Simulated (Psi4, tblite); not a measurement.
Dimer ClF ··· C6H6 (SMILES FCl and c1ccccc1) at R = 3.28 Å between the centres of mass, closest contact 3.36 Å (a higher rigid-body minimum at GFN2-xTB). Geometry in Å and degrees:

```
C
H 1 1.0825
C 1 1.3904 2 120.03
H 3 1.0825 1 119.97 2 0.00
C 1 1.3904 2 120.03 3 180.00
H 5 1.0825 1 120.00 2 0.00
C 5 1.3904 6 120.00 1 180.00
H 7 1.0825 5 119.98 6 0.00
C 7 1.3904 8 119.97 5 -180.00
H 9 1.0825 7 120.03 8 0.00
C 9 1.3904 10 120.02 7 -180.00
H 11 1.0825 9 120.00 10 0.00
F 1 3.3626 2 85.38 5 -86.01
Cl 13 1.6409 1 78.57 2 -172.86
```

Levels: GFN2-xTB (tblite); SAPT0/jun-cc-pVDZ, frozen core (Psi4); HF/aug-cc-pVDZ, counterpoise-corrected (Psi4); MP2/aug-cc-pVDZ = DF-MP2/aug-cc-pVDZ, frozen core, counterpoise-corrected run with Psi4 1.11; SCS-MP2/aug-cc-pVDZ = DF-SCS-MP2/aug-cc-pVDZ, frozen core, counterpoise-corrected (Psi4).

**Question.** What interaction energy does each level give?

**Answer.** 
```tsv
method	E_int / kcal/mol
GFN2-xTB	-2.32
MP2/aug-cc-pVDZ	-1.54
SAPT0/jun-cc-pVDZ	-0.60
SCS-MP2/aug-cc-pVDZ	-0.37
HF/aug-cc-pVDZ	3.30
```
